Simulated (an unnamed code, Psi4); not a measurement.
Relaxed torsion scan: SMILES [GeH3][CH2]c1ccco1 (C₅H₈GeO). Scanned: dihedral Ge1–C2–C3–O7; all other coordinates were relaxed at B3LYP-D3(BJ)/def2-SVP. Points at φ and −φ are mirror images. Heavy atoms are numbered in the order of the SMILES [GeH3][CH2]c1ccco1, hydrogens after them in the order of the atoms that carry them; the mirror image has the same energies with the sign of each dihedral reversed.

Computed with: PBE/def2-TZVP // B3LYP-D3(BJ)/def2-SVP (Psi4); PBE-D3(BJ)/def2-TZVP // B3LYP-D3(BJ)/def2-SVP (Psi4); wB97X-D/def2-TZVP // B3LYP-D3(BJ)/def2-SVP (Psi4); CCSD(T)/cc-pVDZ = CCSD(T) on RHF/cc-pVDZ, cores with 3d frozen // B3LYP-D3(BJ)/def2-SVP run with the unnamed code.

Energies relative to the lowest point of each profile, in kJ/mol; the last columns give the difference from CCSD(T):

```
φ / °  PBE/def2-TZVP  PBE-D3(BJ)/def2-TZVP  wB97X-D/def2-TZVP  CCSD(T)/cc-pVDZ  PBE/def2-TZVP − CCSD(T)/cc-pVDZ  PBE-D3(BJ)/def2-TZVP − CCSD(T)/cc-pVDZ  wB97X-D/def2-TZVP − CCSD(T)/cc-pVDZ
-----  -------------  --------------------  -----------------  ---------------  -------------------------------  --------------------------------------  -----------------------------------
-165             4.3                   3.9                2.7              3.6                              0.6                                     0.2                                 -1.0
-135             3.8                   3.5                3.0              3.5                              0.3                                     0.0                                 -0.4
-105             1.9                   1.8                1.9              2.6                             -0.7                                    -0.8                                 -0.7
-75              0.0                   0.0                0.0              0.2                             -0.2                                    -0.2                                 -0.2
-45              2.2                   2.2                1.8              0.0                              2.2                                     2.2                                  1.8
-15              6.7                   6.7                6.0              2.9                              3.8                                     3.8                                  3.1
15               6.7                   6.7                6.0              2.9                              3.8                                     3.8                                  3.1
45               2.2                   2.2                1.8              0.0                              2.2                                     2.2                                  1.8
75               0.0                   0.0                0.0              0.2                             -0.2                                    -0.2                                 -0.2
105              1.9                   1.8                1.9              2.6                             -0.7                                    -0.8                                 -0.7
135              3.8                   3.5                3.0              3.5                              0.3                                     0.0                                 -0.4
165              4.3                   3.9                2.7              3.6                              0.6                                     0.2                                 -1.0
```

PBE/def2-TZVP is furthest from CCSD(T)/cc-pVDZ at -15 (3.8 kJ/mol, above); its mean absolute difference over the points is 1.3 kJ/mol.

PBE-D3(BJ)/def2-TZVP is furthest from CCSD(T)/cc-pVDZ at -15 (3.8 kJ/mol, above); its mean absolute difference over the points is 1.2 kJ/mol.

wB97X-D/def2-TZVP is furthest from CCSD(T)/cc-pVDZ at -15 (3.1 kJ/mol, above); its mean absolute difference over the points is 1.2 kJ/mol.
